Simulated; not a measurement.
Dispersion coefficients C6 (hartree bohr^6) between ground-configuration atoms and ions, from the Casimir-Polder integral (3/pi) of alpha_A(iw) alpha_B(iw). Method: scalar-relativistic Kohn-Sham, LB94 model potential, spin-polarised, spherical densities, finite nucleus; Fermi nuclear charge, rms radius of each element as measured or else 0.836 A^(1/3) + 0.57 fm; computed with a radial shooting solver on a logarithmic mesh with Libxc functionals. Response by self-consistent Sternheimer equations with the Hartree and adiabatic LDA kernel, the relativistic mass of each level held fixed and spin-orbit coupling left out. For heavy and open-shell atoms this level of theory can miss by tens of per cent.

C6       Cd    In+   Sn2+   Sb3+   Te4+    I5+   Xe6+   Cs7+   Ba8+
Cd    279.0
In+   186.3  126.9
Sn2+  136.0  93.83  70.03
Sb3+  104.4  72.77  54.70  42.96
Te4+  82.91  58.26  44.05  34.75  28.21
I5+   67.46  47.72  36.26  28.72  23.39  19.45
Xe6+  55.92  39.79  30.36  24.13  19.71  16.42  13.90
Cs7+  47.03  33.64  25.77  20.54  16.82  14.04  11.91  10.22
Ba8+  40.04  28.77  22.11  17.67  14.50  12.14  10.31  8.862  7.694

Static polarisabilities (bohr^3): Cd ([Kr] 4d10 5s2) 34.19, In+ ([Kr] 4d10 5s2) 19.48, Sn2+ ([Kr] 4d10 5s2) 12.87, Sb3+ ([Kr] 4d10 5s2) 9.200, Te4+ ([Kr] 4d10 5s2) 6.910, I5+ ([Kr] 4d10 5s2) 5.372, Xe6+ ([Kr] 4d10 5s2) 4.285, Cs7+ ([Kr] 4d10 5s2) 3.487, Ba8+ ([Kr] 4d10 5s2) 2.883. The combination rule 2 Ca Cb / ((alpha_b/alpha_a) Ca + (alpha_a/alpha_b) Cb) gives 12.08 for I5+-Ba8+, against 12.14 from the integral.

Cost: 9 timed runs behind this took 2 to 2.5 s of wall time each (median 2.1 s), on one thread (processor not recorded).
